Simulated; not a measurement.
(OMe)2Zr(OSiH2)2O (C2H10O5Si2Zr). Total charge 0; singlet. Geometry PBE-D4/def2-SVP; atoms count from 1.

```xyz
20

Zr    0.3095    0.0854    0.2298
O     2.1346   -0.0950   -0.3893
C     3.4480   -0.2263   -0.8387
O     0.1742    0.7168    2.0547
C     0.0915    1.1758    3.3689
O    -0.7008   -1.5989   -0.0234
Si   -2.0260   -2.0257   -0.9547
O    -2.5407   -0.6831   -1.8209
Si   -2.0804    0.9230   -1.9842
O    -0.7558    1.2135   -1.0009
H     3.5642   -1.1332   -1.4756
H     4.1597   -0.3153    0.0144
H     3.7541    0.6562   -1.4464
H    -0.3857    2.1812    3.4128
H    -0.5169    0.4854    3.9960
H     1.1009    1.2577    3.8332
H    -1.6401   -3.1015   -1.9267
H    -3.1473   -2.4808   -0.0677
H    -3.2279    1.7932   -1.5635
H    -1.7150    1.1717   -3.4179
```

In the def2 sets Zr takes a core potential; there is no spin–orbit coupling.

Estimate the Mulliken populations from the PBE0/def2-TZVP orbitals of the program.


```tsv
atom	charge (e)	d electrons
Zr1	1.73	1.77
O2	-0.59	–
C3	-0.21	–
O4	-0.59	–
C5	-0.21	–
O6	-0.64	–
Si7	0.48	–
O8	-0.41	–
Si9	0.48	–
O10	-0.64	–
H11	0.13	–
H12	0.12	–
H13	0.13	–
H14	0.13	–
H15	0.13	–
H16	0.12	–
H17	-0.04	–
H18	-0.04	–
H19	-0.04	–
H20	-0.04	–
```
Mulliken values depend strongly on the basis.

And the Mayer bond orders between heavy atoms (over 0.3)?

Zr1–O2 0.90 (1.94 Å); Zr1–O4 0.90 (1.94 Å); Zr1–O6 0.85 (1.98 Å); Zr1–O10 0.85 (1.98 Å); O2–C3 0.97 (1.39 Å); O4–C5 0.97 (1.39 Å); O6–Si7 1.18 (1.67 Å); Si7–O8 1.14 (1.68 Å); O8–Si9 1.14 (1.68 Å); Si9–O10 1.17 (1.68 Å).
